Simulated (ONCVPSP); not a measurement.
BLYP ONCV dataset for barium, fully relativistic all-electron reference.

ONCVPSP 4.0.1 input, shortened (lines: element, Z, core and valence counts, functional; n l f; lmax; l rc ep ncon nbas qcut; lloc lpopt rc5 dvloc0; l nproj debl; icmod fcfact rcfact), BLYP, fully relativistic:

```
  Ba 56.00   10    3  -106131      upf
    1    0    2.00
    2    0    2.00
    2    1    6.00
    3    0    2.00
    3    1    6.00
    3    2   10.00
    4    0    2.00
    4    1    6.00
    4    2   10.00
    5    0    2.00
    5    1    6.00
    6    0    1.50
    6    1    0.50
    2
    0    3.40    0.00    4    7    1.50
    1    3.45    0.00    4    8    4.20
    2    3.50    0.14    4    7    2.70
    4    5    2.50    0.00
    0    2    1.60
    1    2    3.10
    2    2    3.90
    0    0.00    0.00
```

Open shells are filled in proportion to 2j + 1.

In the d channel the program set the typed energies aside and used -0.082, 3.818 Ha (j = l + 1/2; the other j can differ).

All-electron outer shells of the reference configuration (BLYP, scalar-relativistic, ld1.x):

```
shell  level (eV)  outermost node (bohr)  outermost maximum (bohr)
   5s      -34.01                   0.80                      1.47
   5p      -19.04                   0.86                      1.67
   6s       -3.40                   1.96                      4.00
   6p       -1.32                   2.35                      5.40
```

Results:

| Item | Value |
| --- | --- |
| Cutoffs needed | 5.0 Ha and 8.2 Ha (the cutoffs (Ha) at which the residual kinetic energy of the hardest occupied pseudo-wave falls to 1 and 0.1 mHa per electron) The cutoffs count occupied waves only; projector 2 of the d channel, the hardest unoccupied one, needs 21 Ha at the loose tolerance. |
| Ghost test | no bound ghost flagged; GHOST(+) flagged for s at 3.3 eV, d5/2 at 108.9 eV |
| Configuration tests | 2 of 4 tests not solved or not reliable |

Generation and tests took about 11 s on one core of a shared server CPU.
